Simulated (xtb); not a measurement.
C₃F₆, charge +2, triplet, geometry from GFN2-xTB of the parent state (a state made from the parent by changing its charge; the spin is typed, not shown lowest); GFN1-xTB run with xtb.

The xtb input:
```
$ xtb mol.xyz --gfn 1 --chrg 2 --uhf 2 --json

# file mol.xyz
9

F      2.24180610    -0.01504848    -0.67225413
C      1.48256483     0.21210371     0.40084165
F      1.63666190     1.47421199     0.80383342
C      0.18045076    -0.40670960     0.49176153
F     -0.01977017    -1.37904404     1.38117812
C     -1.03302769    -0.07382793    -0.35157085
F     -2.07511199     0.30564498     0.39834754
F     -0.75958953     0.91672918    -1.19651435
F     -1.44398826    -1.12353778    -1.07527882
```

Output, abridged:

```
   ID    Z sym.   atoms
    1    9 F      1, 3, 5, 7-9
    2    6 C      2, 4, 6

           -------------------------------------------------
          |                Calculation Setup                |
           -------------------------------------------------

           -------------------------------------------------
          |                 G F N 1 - x T B                 |
           -------------------------------------------------

          ...................................................
          :                      SETUP                      :
          :.................................................:
          :  # basis functions                  36          :
          :  # atomic orbitals                  36          :
          :  # shells                           18          :
          :  # electrons                        52          :
          :  # halogen bonds                     0          :
          :  max. iterations                   250          :
          :  Hamiltonian                  GFN1-xTB          :
          :  restarted?                      false          :
          :  GBSA solvation                  false          :
          :  PC potential                    false          :
          :  electronic temp.          300.0000000     K    :
          :  accuracy                    1.0000000          :
          :  -> integral cutoff          0.2500000E+02      :
          :  -> integral neglect         0.1000000E-07      :
          :  -> SCF convergence          0.1000000E-05 Eh   :
          :  -> wf. convergence          0.2000000E-04 e    :
          :  Broyden damping             0.4000000          :
          :  net charge                          2          :
          :  unpaired electrons                  2          :
          ...................................................

 iter      E             dE          RMSdq      gap      omega  full diag
   1    -35.1784984 -0.351785E+02  0.717E+00    0.64       0.0  T
   2    -35.2764978 -0.979993E-01  0.631E+00    0.42       1.0  T
   3    -35.5064924 -0.229995E+00  0.385E+00    1.86       1.0  T
   4    -35.5998622 -0.933698E-01  0.214E+00    0.17       1.0  T
   5    -35.4351823  0.164680E+00  0.325E+00    0.42       1.0  T
   6    -35.6108563 -0.175674E+00  0.958E-01    0.49       1.0  T
   7    -35.6178888 -0.703258E-02  0.733E-01    0.46       1.0  T
   8    -35.6193897 -0.150082E-02  0.633E-01    0.41       1.0  T
   9    -35.6197236 -0.333952E-03  0.607E-01    0.39       1.0  T
  10    -35.6195584  0.165233E-03  0.619E-01    0.40       1.0  T
  11    -35.6208916 -0.133324E-02  0.512E-01    0.30       1.0  T
  12    -35.5184597  0.102432E+00  0.250E+00    0.09       1.0  T
  13    -35.6149637 -0.965040E-01  0.868E-01    0.67       1.0  T
  14    -35.6205774 -0.561372E-02  0.504E-01    0.33       1.0  T
  15    -35.6217776 -0.120014E-02  0.401E-01    0.25       1.0  T
  16    -35.6239776 -0.219998E-02  0.976E-02    0.10       1.0  T
  17    -35.6239139  0.636731E-04  0.117E-01    0.14       1.0  T
  18    -35.6239654 -0.515061E-04  0.101E-01    0.10       1.0  T
  19    -35.6239910 -0.256014E-04  0.937E-02    0.13       1.0  T
  20    -35.6240362 -0.451936E-04  0.766E-02    0.11       1.0  T
  21    -35.6240656 -0.293877E-04  0.640E-02    0.13       1.0  T
  22    -35.6240973 -0.317165E-04  0.458E-02    0.11       1.0  T
  23    -35.6241132 -0.159583E-04  0.334E-02    0.12       1.0  T
  24    -35.6241241 -0.108922E-04  0.208E-02    0.11       1.6  T
  25    -35.6241290 -0.483605E-05  0.116E-02    0.12       2.9  T
  26    -35.6241309 -0.193848E-05  0.368E-03    0.12       9.0  T
  27    -35.6241311 -0.216538E-06  0.335E-04    0.12      99.5  T
  28    -35.6241311 -0.180530E-08  0.202E-05    0.12    1652.2  T
  29    -35.6241311 -0.622435E-11  0.311E-06    0.12   10731.1  T

   *** convergence criteria satisfied after 29 iterations ***

 transition dipole moment (au) for excitation:          26          27
     X       Y       Z
   0.0558  -0.1447  -0.1476  total (au/Debye):    0.214   0.544
 dE (eV)             :    2.565
 oscillator strength :  0.40741E-02

         :::::::::::::::::::::::::::::::::::::::::::::::::::::
         ::                     SUMMARY                     ::
         :::::::::::::::::::::::::::::::::::::::::::::::::::::
         :: total energy             -35.535287284210 Eh    ::
         :: gradient norm              0.215215717868 Eh/a0 ::
         :: HOMO-LUMO gap              0.117118305231 eV    ::
         ::.................................................::
         :: SCC energy               -35.624131134467 Eh    ::
         :: -> electrostatic           0.651733798444 Eh    ::
         :: repulsion energy           0.091421901740 Eh    ::
         :: dispersion energy         -0.002578051482 Eh    ::
         :: halogen bond corr.         0.000000000000 Eh    ::
         :: add. restraining           0.000000000000 Eh    ::
         :: total charge               2.000000000000 e     ::
         :::::::::::::::::::::::::::::::::::::::::::::::::::::

           -------------------------------------------------
          |                Property Printout                |
           -------------------------------------------------

    * Orbital Energies and Occupations

         #    Occupation            Energy/Eh            Energy/eV
      -------------------------------------------------------------
         1        2.0000           -1.4653774             -39.8749
       ...           ...                  ...                  ...
        15        2.0000           -1.1643645             -31.6840
        16        2.0000           -1.1497779             -31.2871
        17        2.0000           -1.1348214             -30.8801
        18        2.0000           -1.1273342             -30.6763
        19        2.0000           -1.1155126             -30.3546
        20        2.0000           -1.1082645             -30.1574
        21        2.0000           -1.0987765             -29.8992
        22        2.0000           -1.0982576             -29.8851
        23        2.0000           -1.0800726             -29.3903
        24        2.0000           -1.0799017             -29.3856
        25        1.9997           -1.0766856             -29.2981
        26        1.0003           -1.0609927             -28.8711
        27        0.9060           -0.9667266             -26.3060 (HOMO)
        28        0.0940           -0.9624226             -26.1889 (LUMO)
        29                         -0.6560845             -17.8530
        30                         -0.5706177             -15.5273
        31                         -0.5612623             -15.2727
        32                         -0.5404567             -14.7066
        33                         -0.4875539             -13.2670
        34                         -0.4864836             -13.2379
        35                         -0.4127235             -11.2308
        36                         -0.2874792              -7.8227
      -------------------------------------------------------------
                  HL-Gap            0.0043040 Eh            0.1171 eV
             Fermi-level           -1.0166925 Eh          -27.6656 eV

  Mulliken/CM5 charges         n(s)   n(p)   n(d)
     1F     0.06755  0.04700   1.816  5.117  0.000
     2C     0.69390  0.73397   1.067  2.239  0.000
     3F     0.06782  0.04725   1.816  5.117  0.000
     4C     0.36569  0.39203   1.045  2.589  0.000
     5F     0.07314  0.05130   1.820  5.107  0.000
     6C     0.71306  0.77154   0.993  2.294  0.000
     7F     0.02142  0.00105   1.813  5.166  0.000
     8F    -0.02307 -0.04430   1.808  5.215  0.000
     9F     0.02049  0.00016   1.813  5.166  0.000

Wiberg/Mayer (AO) data.
largest (>0.10) Wiberg bond orders for each atom

 ---------------------------------------------------------------------------
     #   Z sym  total        # sym  WBO       # sym  WBO       # sym  WBO
 ---------------------------------------------------------------------------
     1   9 F    1.492 --     2 C    1.270     3 F    0.124
     2   6 C    3.635 --     3 F    1.271     1 F    1.270     4 C    1.009
     3   9 F    1.493 --     2 C    1.271     1 F    0.124
     4   6 C    3.270 --     5 F    1.271     2 C    1.009     6 C    0.762
     5   9 F    1.505 --     4 C    1.271
     6   6 C    3.810 --     7 F    1.004     9 F    1.002     8 F    1.002
                             4 C    0.762
     7   9 F    1.385 --     6 C    1.004     9 F    0.120     8 F    0.114
     8   9 F    1.341 --     6 C    1.002     7 F    0.114     9 F    0.114
     9   9 F    1.384 --     6 C    1.002     7 F    0.120     8 F    0.114
 ---------------------------------------------------------------------------

Topologies differ in total number of bonds
Writing topology from bond orders to xtbtopo.mol

 dipole moment from electron density (au)
     X       Y       Z
   1.1533  -0.2295   0.7146  total (Debye):    3.497

           -------------------------------------------------
          | TOTAL ENERGY              -35.535287284210 Eh   |
          | GRADIENT NORM               0.215215717868 Eh/α |
          | HOMO-LUMO GAP               0.117118305231 eV   |
           -------------------------------------------------

normal termination of xtb
```
